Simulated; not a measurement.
`CB(N)F` + `NN` → `CNN` + `NBF`  (substitution at a C–B bond)

Calculated with an electronic-structure code (gas phase, PBE0-D4/def2-TZVP geometries, no zero-point term in ΔE). CBS: MP2 limit from def2 TZ/QZ plus the TZ coupled-cluster correction, frozen cores. This one scheme is used for every species. DFT in def2-TZVPP. B3LYP here is the variant with VWN-RPA as its local correlation; programs differ in this. HSE06 is defined as in plane-wave codes. Each species was taken in one conformer, which may not be the lowest.

| level | ΔE (kJ/mol) | difference from CCSD(T)/CBS |
| --- | --- | --- |
| LDA (SPW92) | 68.6 | -2.2 |
| PBE-D4 | 69.0 | -1.8 |
| revPBE-D4 | 67.1 | -3.7 |
| B97M-V | 76.0 | 5.2 |
| PBE0-D4 | 71.4 | 0.6 |
| B3LYP-D4 | 67.8 | -3.0 |
| r2SCAN0-D4 | 73.6 | 2.8 |
| HSE06-D4 | 71.3 | 0.5 |
| BHLYP-D4 | 69.1 | -1.7 |
| CAM-B3LYP-D4 | 68.2 | -2.6 |
| ωB97X-V | 68.3 | -2.5 |
| ωB97M-V | 71.7 | 0.9 |
| B2PLYP | 68.4 | -2.4 |
| PBE-QIDH | 71.8 | 1.0 |
| PBE | 68.8 | -2.0 |
| BLYP | 65.2 | -5.6 |
| r2SCAN | 72.5 | 1.7 |
| PBE0 | 71.2 | 0.4 |
| B3LYP | 67.6 | -3.2 |
| r2SCANh | 73.0 | 2.2 |
| r2SCAN0 | 73.5 | 2.7 |
| HSE06 | 71.1 | 0.3 |
| BHLYP | 68.6 | -2.2 |
| CAM-B3LYP | 68.0 | -2.8 |
| LC-ωPBE | 73.1 | 2.3 |
| RPA@PBE/def2-TZVPP | 64.0 | -6.8 |
| HF/def2-SVP | 60.8 | -10.0 |
| MP2/def2-SVP | 61.2 | -9.6 |
| CCSD/def2-SVP | 59.2 | -11.6 |
| CCSD(T)/def2-SVP | 58.1 | -12.7 |
| HF/def2-TZVPP | 65.5 | -5.3 |
| MP2/def2-TZVPP | 70.5 | -0.3 |
| SCS-MP2/def2-TZVPP | 66.6 | -4.2 |
| CCSD/def2-TZVPP | 69.8 | -1.0 |
| CCSD(T)/def2-TZVPP | 69.3 | -1.5 |
| HF/def2-QZVPP | 65.0 | -5.8 |
| MP2/def2-QZVPP | 71.2 | 0.4 |
| HF/CBS(def2) | 65.0 | -5.8 |
| MP2/CBS(def2) | 71.9 | 1.1 |
| CCSD/CBS(def2) | 71.2 | 0.4 |
| CCSD(T)/CBS | 70.8 | 0 |

Largest T1 diagnostic among the species: 0.012.

At CCSD(T), def2-SVP lies −12.7 kJ/mol from the extrapolated value and def2-TZVPP −1.5 kJ/mol. From BLYP to BHLYP (50 % exact exchange), in def2-TZVPP and without D4, ΔE moves by +3.4 kJ/mol.

CCSD(T)/CBS has its own doubt, a few kJ/mol and more with outer-core shells, so smaller differences from it don't rank the levels.

Wall-clock times of runs on species here (6 to 9 atoms): HSE06-D4/def2-TZVPP single point, 0.55 s on 2 threads; LC-wPBE/def2-TZVPP single point (2 runs), 0.8 to 1.7 s each on 2 threads; PBE-D4/def2-TZVPP single point (4 runs), 0.45 to 2.2 s each on 2 threads; CCSD(T)/def2-TZVPP single point (4 runs), 2.1 to 33 s each on 2 threads, plus one NVIDIA H100 GPU for one of the runs; PBE0-D4/def2-TZVP relaxation (4 runs), 3 to 23 s each on 2 threads; CCSD(T)/def2-QZVPP single point (2 runs), 2.8 to 3.7 min each on 2 threads. The processor was AMD EPYC 7R13 (where recorded). Some hosts and some GPUs were shared with other jobs. The program was a development build.
